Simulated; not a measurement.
The first iterations of a band of C₂H₅BClF (10 atoms, charge 0, multiplicity 1).

Theory: RKS PBE-D4/STO-3G.

* movable images: 7
* climbing image: yes
* spring: 5.0 eV/Å²
* optimiser: quadratic models (default)
* start path: IDPP
* force threshold: 0.03 eV/Å
* iteration limit: 60
* end points: relaxed

Image 0:

```xyz
10
Properties=species:S:1:pos:R:3
C -0.946 -0.412 0.890
B 0.377 0.212 0.273
Cl 1.636 0.886 1.412
C 0.791 0.015 -1.242
F 0.061 1.299 -0.904
H -1.409 0.251 1.643
H -1.705 -0.644 0.121
H -0.701 -1.361 1.406
H 0.177 -0.568 -1.965
H 1.802 0.271 -1.632
```

Image 8:

```xyz
10
Properties=species:S:1:pos:R:3
C -0.949 -0.401 0.892
B 0.425 0.097 0.273
Cl 1.805 0.485 1.406
C 0.568 0.551 -1.237
F 0.956 -0.879 -0.924
H -1.447 0.439 1.412
H -1.650 -0.771 0.121
H -0.804 -1.202 1.639
H 1.464 1.086 -1.626
H -0.284 0.544 -1.953
```

| iteration | highest image above the first end (eV) | largest band force component (eV/Å) |
| --- | --- | --- |
| 1 | 2.843 | 2.785 |
| 2 | 2.194 | 2.372 |
| 3 | 1.718 | 2.226 |

Task: Does the band converge within its limit, and where does its top end?

Result: The forces met the threshold. It ended after 11 iterations with the highest image 0.690 eV above the first end. The profile has 2 maxima (images 2, 6) with wells between them (image 4): this band takes more than one step, which may be the mechanism or a detour left from its start path. A vibrational analysis at the climbing image gives one clearly imaginary mode, 97i cm⁻¹: a first-order saddle point. Limits of this set-up: minimal basis.

Time of the run: 56 s on 1 thread of AMD EPYC 9R45 96-Core Processor (Zen 5) (shared host), peak memory 0.11 GiB.
